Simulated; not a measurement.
Species: the dysprosium ion Dy2+. Configuration: [Xe] 4f9 5d1 (not the ground configuration).

Calculated with a radial shooting solver on a logarithmic mesh with Libxc functionals: scalar-relativistic Kohn-Sham, r2SCAN, spin-polarised, spherical densities, finite nucleus; open shells are filled with parallel spins first (spin-orbit coupling, left out, can overturn this in heavy ions); meta-GGA in the generalised Kohn-Sham scheme; Fermi nuclear charge, rms radius 5.2218 fm.

Energy parts (Ry):
| part | energy |
|---|---|
| total | -24313.6281 |
| kinetic | 26228.3083 |
| electron-nucleus | -59403.3794 |
| Hartree | 9387.5710 |
| exchange-correlation | -526.1279 |

Orbitals (lengths in bohr, moments of r in powers of bohr; r(max) is where P^2 peaks; r(90%) holds 90 % of the orbital's charge):
orbital  occ.  eigenvalue (Ry)      <r^4>   r(max)  r(90%)
1s up       1        -3950.538  9.930e-07  0.01338  0.0382
1s down     1        -3950.538  9.930e-07  0.01338  0.0382
2s up       1        -660.7719  0.0001560  0.07600   0.139
2s down     1        -660.7680  0.0001560  0.07600   0.139
2p up       3        -586.2274  0.0001177  0.06169   0.129
2p down     3        -586.2237  0.0001177  0.06169   0.129
3s up       1        -149.0128   0.005943   0.2152   0.344
3s down     1        -148.8181   0.005923   0.2151   0.343
3p up       3        -126.0113   0.006267   0.2115   0.349
3p down     3        -125.8161   0.006241   0.2114   0.349
3d up       5        -96.39738   0.004981   0.1732   0.330
3d down     5        -96.24502   0.004951   0.1731   0.330
4s up       1        -31.21306     0.1454   0.4941   0.760
4s down     1        -30.77615     0.1455   0.4940   0.760
4p up       3        -23.59368     0.1909   0.5158   0.815
4p down     3        -23.15819     0.1914   0.5156   0.815
4d up       5        -13.17180     0.2982   0.5343   0.912
4d down     5        -12.73574     0.3022   0.5341   0.914
4f up       7         -1.84687      1.905   0.5343    1.37
4f down     2         -1.44604      2.504   0.5365    1.44
5s up       1         -5.10617      5.008    1.146    1.84
5s down     1         -4.88403      5.316    1.158    1.87
5p up       3         -3.25810      9.730    1.298    2.18
5p down     3         -3.08233      10.28    1.313    2.21
5d up       1         -1.13621      64.53    1.791    3.52
5d down     0         -0.99368      73.54    1.807    3.63

The highest occupied level is 5d up at -15.459 eV. Spin moment in Bohr magnetons: 6.

Time and hardware: the calculation behind this took 0.56 s of wall time on one thread (processor not recorded).
